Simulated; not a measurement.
Reactions of CH7BSSi, SMILES `CBS[SiH3]`.

Isolated molecules relaxed with PBE0-D4/def2-TZVP; ΔE leaves out vibrations. CCSD(T)/CBS is the MP2 limit (def2-TZVPP, def2-QZVPP) plus CCSD(T) − MP2 in def2-TZVPP, frozen cores. This one scheme is used for every species, atoms too. Functionals use def2-TZVPP. Open shells (•) are unrestricted, without spin–orbit coupling. Spin–orbit coupling would lower the free atoms: a little for B, C, S, Si. Elements past krypton have def2 core potentials. Bonds to Ga, Se, Te are less sure, by a few kJ/mol each and by 10 to 20 or more in all where they break to atoms, as the def2 sets lack core-valence functions. Scalar relativity is left out up to krypton. One conformer a species, not always the lowest.

```json
{"reaction": "`CBS[SiH3]` → B• + C• + 7 H• + S• + Si•", "CCSD/CBS(def2) (kJ/mol)": "3740", "B97M-V (kJ/mol)": "3825", "revPBE-D4 (kJ/mol)": "3747", "ωB97X-V (kJ/mol)": "3809"}
{"reaction": "`CBS[SiH3]` + NH₃ → `CBN` + `[SiH3]S`", "CCSD/CBS(def2) (kJ/mol)": "-48", "B97M-V (kJ/mol)": "-44", "revPBE-D4 (kJ/mol)": "-40", "ωB97X-V (kJ/mol)": "-49"}
{"reaction": "`CBS[SiH3]` → `BS[SiH2]C`", "CCSD/CBS(def2) (kJ/mol)": "3", "B97M-V (kJ/mol)": "7", "revPBE-D4 (kJ/mol)": "5", "ωB97X-V (kJ/mol)": "4"}
{"reaction": "`CBS[SiH3]` + H₂Te → `CB[TeH]` + `[SiH3]S`", "CCSD/CBS(def2) (kJ/mol)": "14", "B97M-V (kJ/mol)": "23", "revPBE-D4 (kJ/mol)": "18", "ωB97X-V (kJ/mol)": "21"}
{"reaction": "`CBS[SiH3]` → `BC[SiH2]S`", "CCSD/CBS(def2) (kJ/mol)": "77", "B97M-V (kJ/mol)": "85", "revPBE-D4 (kJ/mol)": "83", "ωB97X-V (kJ/mol)": "78"}
{"reaction": "`CBS[SiH3]` + `NC[SeH]` → `NC[Se][SiH3]` + `CBS`", "CCSD/CBS(def2) (kJ/mol)": "-19", "B97M-V (kJ/mol)": "-17", "revPBE-D4 (kJ/mol)": "-21", "ωB97X-V (kJ/mol)": "-20"}
{"reaction": "`CBS[SiH3]` + `N[SiH3]` → `[SiH3]N[SiH3]` + `CBS`", "CCSD/CBS(def2) (kJ/mol)": "-6", "B97M-V (kJ/mol)": "-3", "revPBE-D4 (kJ/mol)": "3", "ωB97X-V (kJ/mol)": "-5"}
{"reaction": "`CBS[SiH3]` + `C[S][GaH2]` → `[SiH3]C[S][GaH2]` + `CBS`", "CCSD/CBS(def2) (kJ/mol)": "53", "B97M-V (kJ/mol)": "56", "revPBE-D4 (kJ/mol)": "53", "ωB97X-V (kJ/mol)": "53"}
{"reaction": "`CBS[SiH3]` + H₂O → `OBS[SiH3]` + CH₄", "CCSD/CBS(def2) (kJ/mol)": "-114", "B97M-V (kJ/mol)": "-126", "revPBE-D4 (kJ/mol)": "-118", "ωB97X-V (kJ/mol)": "-120"}
{"reaction": "`CBS[SiH3]` + `C[SiH2]N` → `CBN[SiH2]C` + `[SiH3]S`", "CCSD/CBS(def2) (kJ/mol)": "-46", "B97M-V (kJ/mol)": "-42", "revPBE-D4 (kJ/mol)": "-40", "ωB97X-V (kJ/mol)": "-46"}
```

Task: Give the CCSD(T)/CBS values in the same order. (Estimate.)

Result: the program gave: 3782, -44, 2, 13, 79, -20, -4, 53, -115, -44 kJ/mol.

Largest T1 diagnostic: 0.014, for B•.

Wall times of runs on species here (3 to 15 atoms): revPBE-D4/def2-TZVPP single point (20 runs), 0.2 to 4.1 s each on 2 to 4 threads; PBE0-D4/def2-TZVPP single point (20 runs), 0.2 to 6 s each on 2 to 4 threads; B97M-V/def2-TZVPP single point (20 runs), 0.55 to 16 s each on 2 to 4 threads; CCSD(T)/def2-QZVPP single point (7 runs), 1.4 to 49 s each on 2 to 4 threads, plus one NVIDIA H100 GPU for 2 of the runs; PBE0-D4/def2-TZVP relaxation (20 runs), 0.8 to 83 s each on 2 to 4 threads, plus one NVIDIA H100 GPU for one of the runs; PBE0-D4/def2-TZVP vibrational analysis (18 runs), 0.8 s to 3.6 min each on 2 to 4 threads. They ran on various AMD EPYC, Arm Neoverse and Intel Xeon processors (where recorded). Some hosts and some GPUs were shared with other jobs. The program was a development build.
